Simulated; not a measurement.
Values are calculated unless marked as measured or tabulated.
Species: Rn54+. Configuration: [Ar] 3d10 4s2 4p2 (the NIST ground configuration).

Code: a radial shooting solver on a logarithmic mesh with Libxc functionals. Model: non-relativistic Kohn-Sham, TPSS, spin-polarised, spherical densities, point nucleus; open shells are filled with parallel spins first (spin-orbit coupling, left out, can overturn this in heavy ions); meta-GGA in the generalised Kohn-Sham scheme; relativity is left out, which matters for an element this heavy.

Energy parts (hartree):
total: -19617.5026
kinetic: 19615.7247
electron-nucleus: -42461.1456
Hartree: 3500.8635
exchange-correlation: -272.9451

Orbitals (lengths in bohr, moments of r in powers of bohr; r(90%) holds 90 % of the orbital's charge):
1s up: occ. 1; eigenvalue (hartree) -3319.343; r(90%) 0.0312
1s down: occ. 1; eigenvalue (hartree) -3319.253; r(90%) 0.0312
2s up: occ. 1; eigenvalue (hartree) -656.1903; r(90%) 0.113
2s down: occ. 1; eigenvalue (hartree) -656.1564; r(90%) 0.113
2p up: occ. 3; eigenvalue (hartree) -637.2905; r(90%) 0.100
2p down: occ. 3; eigenvalue (hartree) -637.2193; r(90%) 0.100
3s up: occ. 1; eigenvalue (hartree) -236.8003; r(90%) 0.262
3s down: occ. 1; eigenvalue (hartree) -236.7285; r(90%) 0.262
3p up: occ. 3; eigenvalue (hartree) -228.0383; r(90%) 0.254
3p down: occ. 3; eigenvalue (hartree) -227.9466; r(90%) 0.254
3d up: occ. 5; eigenvalue (hartree) -212.1143; r(90%) 0.228
3d down: occ. 5; eigenvalue (hartree) -212.0243; r(90%) 0.228
4s up: occ. 1; eigenvalue (hartree) -119.2491; r(90%) 0.489
4s down: occ. 1; eigenvalue (hartree) -118.6739; r(90%) 0.489
4p up: occ. 2; eigenvalue (hartree) -115.3056; r(90%) 0.486
4p down: occ. 0; eigenvalue (hartree) -114.7477; r(90%) 0.487
4d up: occ. 0; eigenvalue (hartree) -108.4643; r(90%) 0.475
4d down: occ. 0; eigenvalue (hartree) -107.9724; r(90%) 0.475
5s up: occ. 0; eigenvalue (hartree) -71.67356; r(90%) 0.789
5s down: occ. 0; eigenvalue (hartree) -71.49594; r(90%) 0.790

The highest occupied level is 4p up at -3137.6 eV. The electron density at the nucleus is 4.592e+05 e/bohr^3. Virial ratio -V/T = 2.00009. For comparison, the ionisation energy in NIST's Atomic Spectra Database is 3433 eV (theoretical). In exact Kohn-Sham theory the highest level is minus the ionisation energy, but local and semilocal functionals leave it too shallow, through self-interaction and a potential that decays too fast; potentials with the right tail come closer. Summed over all electrons, <r^2> = 1.113 bohr^2, which gives a Langevin (diamagnetic) susceptibility term of -0.881 x 10^-6 cm^3/mol. The density falls to 0.001 e/bohr^3 at r = 0.85 bohr. The spin density at the nucleus is 0.343 e/bohr^3 (1s -2.860, 2s 1.295, 3s 1.222, 4s 0.686).

Run time: the calculation behind this took 0.19 s of wall time on one thread (processor not recorded).
